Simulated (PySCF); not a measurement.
# Substituent chemical shifts

Parent skeleton `[BH2:1][CH2:2][BH2:3]`; one hydrogen on atom 1 is replaced by X. Hydrogens on one atom are averaged.

Level of theory: geometry: PBE0-D3(BJ)/def2-SVP, σ from GIAO-PBE0/pcSseg-1, in PySCF (in vacuum, non-relativistic, averaged over atoms made equivalent by symmetry, fast rotation or ring inversion, one conformer).

Scale: BF3·OEt2 for $^{11}$B; $^{13}$C, $^{1}$H vs TMS (reference shieldings calculated alike).

Parent (X = H): B1 84.6, C2 63.5, B3 84.6, H(B1) 7.79, H(C2) 3.94, H(B3) 7.79 ppm. Effects are Δδ = δ(X) − δ(H), positive for deshielding.

Known members:
| X | B1 | C2 | B3 | H(B1) | H(C2) | H(B3) |
| --- | --- | --- | --- | --- | --- | --- |
| BCl2 | +0.9 | -1.8 | -0.1 | +0.59 | -0.01 | -0.07 |
| OGeH3 | -35.6 | -12.1 | -0.6 | -2.08 | -0.84 | -0.13 |

Four more derivatives gave (Δδ, ppm):
```tsv
compound	B1	C2	B3	H(B1)	H(C2)	H(B3)
1	-36.4	-18.8	+0.3	-1.95	-0.55	-0.10
2	-14.4	-7.4	-0.4	-0.61	-0.34	-0.14
3	-25.8	-9.7	+1.4	-1.28	+0.13	-0.10
4	+1.7	-2.4	+0.8	-0.17	-0.43	-0.04
```

Q: Their substituents are 2-furyl, C2H5, N-pyrrolyl, SSiH3. Which is which?

A: 1: X = N-pyrrolyl (BCBn1cccc1); 2: X = SSiH3 (BCBS[SiH3]); 3: X = 2-furyl (BCBc1ccco1); 4: X = C2H5 (BCBCC).

Timing: 7 timed runs behind this (PBE0/pcSseg-1 NMR shielding; inputs of 9 to 17 atoms) took 3.7 to 31 s of wall time each (median 15 s), on one thread of Arm Neoverse V1 or Arm Neoverse V2 (where recorded). Some hosts were shared, so the times are rough.
